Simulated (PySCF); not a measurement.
## Core-level binding energies of CoBr(CO)4

Species: CoBr(CO)4, C₄BrCoO₄ (singlet state).
Cartesian coordinates in Å at the PBE0-D3(BJ)/def2-SVP level; atoms count from 1:
```
atom  x, y, z in Å
Co1    0.024   -0.004    0.094
Br2    0.112    0.020    2.493
C3    -0.020   -0.019   -1.667
O4    -0.046   -0.031   -2.803
C5     1.838   -0.029    0.185
O6     2.968   -0.049    0.292
C7    -0.883    1.562    0.259
O8    -1.456    2.530    0.412
C9    -0.912   -1.550    0.285
O10   -1.500   -2.506    0.454
```

Level of theory: PySCF, delta-SCF UKS SCAN, pcX-2 on the ionised atom (unc-x2c-TZVPall on a metal), pcseg-1 elsewhere, spin-free X2C. Each binding energy is the total energy of the core-ionised species, with the hole localised on one atom, minus that of the ground state; both are solved self-consistently, so orbital relaxation is included.

Give the core binding energies atom by atom.

| atom(s) | bonded to | level | binding energy (eV) | count |
| --- | --- | --- | --- | --- |
| O4/O6/O8/O10 | C | O 1s | 540.79 | 4 |

Which photon energy gives electrons from O 1s of O4/O6/O8/O10 a kinetic energy of 50 eV, and what is their de Broglie wavelength?

hν = 540.79 + 50 = 590.79 eV, recoil neglected; λ = 12.264 Å/√(E/eV) = 1.73 Å.

Which photon wavelength matches the O 1s of O4/O6/O8/O10 threshold?

λ = hc/E = 12398.42 eV Å / 540.79 eV = 22.926 Å.

One atom of each set of topologically equivalent atoms was ionised and stands for the set; in this conformer not all members are related by symmetry, and their own values weren't computed. Not every level is listed. No level of bromine, carbon or cobalt is listed. Isolated species at its PBE0-D3(BJ)/def2-SVP geometry, gas phase. Metal 2p energies of this one-determinant scheme are less reliable than its 1s energies.

Time and hardware: the PySCF run behind this (10 atoms in its input) took 42 s on one thread of AMD EPYC 7B13, with a peak memory of 0.85 GiB. The host was shared, so the time is rough.
